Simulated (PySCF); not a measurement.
H7AlN2O2Si, singlet, at a GFN2-xTB geometry (such geometries of metal compounds can be far from the true shape); PySCF with M062X/6-31G, SS(V)PE(dichloromethane).

Here is a job for PySCF.
```python
from pyscf import gto, scf, dft, solvent

mol = gto.M(
    atom='''
Si   -1.56561033    0.80641517    0.49700027
N    -3.02023076   -0.10702253    0.68440068
N    -0.44806655   -0.31528300   -0.20277548
Al    1.34356357   -0.30627535   -0.37128491
O     1.98854975   -1.55626276   -1.22770896
O     2.29596467    0.86596722    0.29889949
H    -0.95165826    1.32487746    1.73067867
H    -1.94620286    1.91484669   -0.38950041
H    -3.84761384    0.38430978    0.97874440
H    -2.96727391   -0.99298111    1.16222289
H    -0.89536916   -1.04241146   -0.74228019
H     2.67483254   -2.07835074   -1.61527694
H     2.38746955    1.65997965    0.80321088
''',
    basis='6-31g',
    verbose=4,
)

mf = dft.RKS(mol)
mf.xc = 'm062x'
mf = mf.PCM()
mf.with_solvent.method = 'SS(V)PE'
mf.with_solvent.eps = 8.93
mf.kernel()
```

Predict the main parts of the log of this PySCF run.


```
PySCF version 2.14.0

[INPUT] verbose = 4
[INPUT] num. atoms = 13
[INPUT] num. electrons = 64
[INPUT] charge = 0
[INPUT] spin (= nelec alpha-beta = 2S) = 0
[INPUT] symmetry False subgroup None
[INPUT] Mole.unit = angstrom
[INPUT] Symbol           X                Y                Z      unit          X                Y                Z       unit  Magmom
[...]
nuclear repulsion = 358.51549384134
number of shells = 48
number of NR pGTOs = 208
number of NR cGTOs = 76
basis = 6-31g
ecp = {}

******** <class 'pyscf.solvent._attach_solvent.PCMRKS'> ********
method = PCMRKS
initial guess = minao
damping factor = 0
level_shift factor = 0
DIIS = <class 'pyscf.scf.diis.CDIIS'>
diis_start_cycle = 1
diis_space = 8
diis_damp = 0
SCF conv_tol = 1e-09
SCF conv_tol_grad = None
SCF max_cycles = 50
direct_scf = True
direct_scf_tol = 1e-13
XC library pyscf.dft.libxc version 7.1.2
    S. Lehtola, C. Steigemann, M. J. T. Oliveira, and M. A. L. Marques,  SoftwareX 7, 1–5 (2018)
XC functionals = m062x
    Y. Zhao and D. G. Truhlar,  Theor. Chem. Acc. 120, 215 (2008)
    Y. Zhao and D. G. Truhlar,  Theor. Chem. Acc. 120, 215 (2008)
radial grids:
    Treutler-Ahlrichs [JCP 102, 346 (1995); DOI:10.1063/1.469408] (M4) radial grids

becke partition: Becke, JCP 88, 2547 (1988); DOI:10.1063/1.454033
pruning grids: <function nwchem_prune>
grids dens level: 3
symmetrized grids: False
atomic radii adjust function: <function treutler_atomic_radii_adjust>
small_rho_cutoff = 0
******** <class 'pyscf.solvent.pcm.PCM'> (In testing) ********

WARN: PCM is an experimental feature. It is still in testing.
Features and APIs may be changed in the future.

lebedev_order = 29 (302 grids per sphere)
eps = 8.93
frozen = False
Set gradient conv threshold to 3.16228e-05
Initial guess from minao.
tot grids = 162984
PCM E_diel = -0.000680731787829173
Solvent Energy = -0.000680731787829173
init E= -796.46117344257
[...]
PCM E_diel = -0.0219435252622044
Solvent Energy = -0.0219435252622044
cycle= 1 E= -795.771696651313  delta_E= 0.689  |g|= 0.966  |ddm|= 3.29
[...]
PCM E_diel = -0.0135761126454133
Solvent Energy = -0.0135761126454133
cycle= 2 E= -795.731440725502  delta_E= 0.0403  |g|= 1.09  |ddm|= 1.37
[...]
PCM E_diel = -0.0172102112357149
Solvent Energy = -0.0172102112357149
cycle= 3 E= -795.955949374496  delta_E= -0.225  |g|= 0.0399  |ddm|= 0.731
[...]
PCM E_diel = -0.0172715812870503
Solvent Energy = -0.0172715812870503
cycle= 4 E= -795.956244415236  delta_E= -0.000295  |g|= 0.0225  |ddm|= 0.053
[...]
PCM E_diel = -0.0172550015080677
Solvent Energy = -0.0172550015080677
cycle= 5 E= -795.956352665161  delta_E= -0.000108  |g|= 0.00425  |ddm|= 0.0199
[...]
PCM E_diel = -0.017273148736223
Solvent Energy = -0.017273148736223
cycle= 6 E= -795.956357786656  delta_E= -5.12e-06  |g|= 0.0013  |ddm|= 0.00636
[...]
PCM E_diel = -0.017277641103538
Solvent Energy = -0.017277641103538
cycle= 7 E= -795.956358232241  delta_E= -4.46e-07  |g|= 0.000574  |ddm|= 0.00172
[...]
PCM E_diel = -0.0172786738154333
Solvent Energy = -0.0172786738154333
cycle= 8 E= -795.956358320853  delta_E= -8.86e-08  |g|= 7.26e-05  |ddm|= 0.000699
[...]
PCM E_diel = -0.0172794040701189
Solvent Energy = -0.0172794040701189
cycle= 9 E= -795.95635832468  delta_E= -3.83e-09  |g|= 1.27e-05  |ddm|= 0.000239
[...]
PCM E_diel = -0.017279438579257
Solvent Energy = -0.017279438579257
cycle= 10 E= -795.956358324763  delta_E= -8.32e-11  |g|= 8.91e-06  |ddm|= 3.57e-05
[...]
PCM E_diel = -0.0172794326255224
Solvent Energy = -0.0172794326255224
Extra cycle  E= -795.956358324757  delta_E= 5.91e-12  |g|= 1.05e-05  |ddm|= 1.27e-05
converged SCF energy = -795.956358324757
```
